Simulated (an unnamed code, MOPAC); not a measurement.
Si29H35(OH)1 nanodot, groups spread as far apart as possible, neutral singlet in the gas phase. 

Z-matrix (Å, degrees):
```
Si
Si 1 2.3489
Si 1 2.3509 2 108.72
Si 1 2.3513 2 109.30 3 119.76
Si 1 2.3514 2 109.45 3 -119.96
Si 2 2.3579 1 110.08 3 60.95
H 6 1.5112 2 108.85 1 179.21
Si 4 2.3581 1 109.39 2 -59.08
H 8 1.5118 4 108.87 1 179.55
Si 4 2.3583 1 109.26 2 -179.32
H 10 1.5116 4 108.93 1 179.81
Si 8 2.3585 9 109.81 4 -123.41
H 12 1.5036 8 112.59 9 50.75
H 12 1.5107 13 107.99 8 118.36
Si 3 2.3586 1 109.12 2 -179.96
H 15 1.5116 3 109.02 1 179.69
Si 4 2.3587 1 109.55 2 60.77
H 17 1.5116 4 108.85 1 179.44
Si 5 2.3588 1 109.11 2 -179.97
H 19 1.5117 5 109.00 1 179.82
Si 3 2.3588 1 109.35 2 59.97
H 21 1.5117 3 108.70 1 179.52
Si 2 2.3588 1 109.38 3 -179.50
H 23 1.5147 2 108.64 1 179.44
Si 5 2.3590 1 109.53 2 60.03
H 25 1.5117 5 108.67 1 179.45
Si 3 2.3591 1 109.52 2 -59.91
H 27 1.5117 3 108.65 1 -179.98
Si 23 2.3591 24 109.78 2 -123.47
H 29 1.5035 23 112.53 24 49.84
H 29 1.5108 30 107.94 23 118.39
Si 5 2.3593 1 109.34 2 -59.85
H 32 1.5117 5 108.84 1 179.65
Si 6 2.3594 7 109.96 2 -122.99
H 34 1.5035 6 112.60 7 49.48
H 34 1.5109 35 107.94 6 118.45
Si 17 2.3596 18 109.70 4 -123.38
H 37 1.5040 17 112.61 18 49.42
H 37 1.5109 38 107.81 17 118.36
Si 6 2.3596 7 109.93 2 124.44
H 40 1.5040 6 112.76 7 -49.42
H 40 1.5110 41 107.81 30 -177.30
Si 27 2.3597 28 109.74 3 -123.33
H 43 1.5038 27 112.59 28 49.79
H 43 1.5109 44 107.88 27 118.22
Si 32 2.3598 33 109.70 5 -123.44
H 46 1.5037 32 112.47 33 50.08
H 46 1.5109 47 107.90 32 118.23
Si 15 2.3601 16 109.72 3 -123.75
H 49 1.5037 15 112.62 16 49.87
H 49 1.5109 50 107.87 13 -178.80
Si 10 2.3602 11 109.73 4 -123.37
H 52 1.5039 10 112.52 11 49.82
H 52 1.5109 53 107.86 47 -177.94
Si 19 2.3603 20 109.69 5 -123.40
H 55 1.5038 19 112.49 20 49.78
H 55 1.5109 56 107.86 44 -178.33
Si 8 2.3633 9 109.68 4 124.23
H 58 1.5054 8 112.15 9 -50.02
H 58 1.5114 59 107.41 38 -176.64
Si 21 2.3633 22 109.00 3 -123.61
H 61 1.5034 21 112.26 22 49.86
H 61 1.5105 62 108.16 35 -177.73
Si 61 2.3558 62 112.77 35 -58.83
O 64 1.7012 61 107.41 62 -48.02
H 65 0.9750 64 113.57 61 178.77
```
Charge 0, spin multiplicity 1.

All levels are single points at this geometry (PBE-D3(BJ)/def2-SVP); Pople sets use spherical d functions. Orbital energies aren't observables, and empty levels follow the basis.

PM3 in MOPAC gives dipole (D) = 0.61.

### Question
Estimate the dipole (D) from each of these levels: PBE-D3(BJ)/def2-SVP in the unnamed code; PBE0-D3(BJ)/def2-SVP in the unnamed code; AM1 in MOPAC; PM6 in MOPAC; PM7 in MOPAC.

### Answer

| level | dipole (D) |
|---|---|
| PBE-D3(BJ)/def2-SVP in the unnamed code | 0.80 |
| PBE0-D3(BJ)/def2-SVP in the unnamed code | 0.89 |
| AM1 in MOPAC | 0.87 |
| PM6 in MOPAC | 0.72 |
| PM7 in MOPAC | 1.31 |
